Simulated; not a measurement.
`C=N[SiH]([SiH3])Cl` at its PBE0-D4/def2-TZVP geometry, where that method's forces vanish. Total charge 0; spin multiplicity 1.

```xyz
11

C     1.6755   -1.4703    0.6957
N     0.4980   -1.0544    0.8429
Si   -0.0934    0.5564    0.6689
Si   -1.5730    0.6038   -1.1402
Cl    1.4207    1.9289    0.2960
H     1.9003   -2.5357    0.8158
H     2.5269   -0.8204    0.4491
H    -0.7100    0.9382    1.9608
H    -2.0862    1.9870   -1.3213
H    -0.8437    0.1839   -2.3655
H    -2.7151   -0.3173   -0.9021
```

(1) What forces (eV/Å) does PBE-D4/def2-TZVPP give on these atoms? (An estimate is asked.)

Answers

(1) Computed: 
```
C1   0.535 -0.221 -0.065
N2  -0.711  0.001  0.132
Si3 -0.150  0.095 -0.063
Si4  0.030 -0.022  0.059
Cl5  0.207  0.223 -0.057
H6   0.063 -0.244  0.026
H7   0.212  0.138 -0.059
H8  -0.087  0.024  0.152
H9  -0.049  0.138 -0.017
H10  0.072 -0.041 -0.124
H11 -0.122 -0.091  0.015
```

Wall-clock times of runs on this molecule (11 atoms): PBE-D4/def2-TZVPP single point, 3 s; PBE0-D4/def2-TZVPP single point, 3.9 s; PBE0-D4/def2-TZVP relaxation, 38 s. They ran on 4 threads of Arm Neoverse V1. The hosts were shared, so the times are rough. The program was a development build.
